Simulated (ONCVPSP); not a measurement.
# Pseudopotential generation for hafnium (Hf): ONCV, LDA (Perdew-Zunger), fully relativistic.

```
Element                 : hafnium (Hf)
Generator               : ONCVPSP 4.0.1
Type                    : optimised norm-conserving Vanderbilt (ONCV)
Functional              : LDA (Perdew-Zunger)
Relativity              : fully relativistic
Frozen core             : [Kr] 4d10 4f14 5s2
Valence charge          : 10
Reference configuration : 5p6 5d2 6s0.5 (charge +1.5)
Partial waves           : 6s: rc 2.20 bohr, ncon 3, nbas 7, qcut 3.4 1/bohr, 2 projectors, debl 3.4 Ha; 5p: rc 2.20 bohr, ncon 3, nbas 6, qcut 7.9 1/bohr, 2 projectors, debl 3.6 Ha; 5d: rc 2.55 bohr, ncon 4, nbas 9, qcut 5.1 1/bohr, 2 projectors, debl 2.2 Ha
Local potential         : polynomial inside 1.45 bohr (lpopt 5, dvloc0 0 Ha)
Core correction         : none
```

Open shells are filled in proportion to 2j + 1.

Question: Does the generator finish with these settings?

Answer: No. ONCVPSP 4.0.1 stopped with "ERROR pspot: first pseudo wave function has node, program will stop": the optimised pseudo-wave of the first projector has a node, so the radial equation cannot be inverted for a potential. It happened in the s channel.

Time and hardware: the ONCVPSP run behind this lasted 0.47 s of wall time on one thread (processor not recorded).
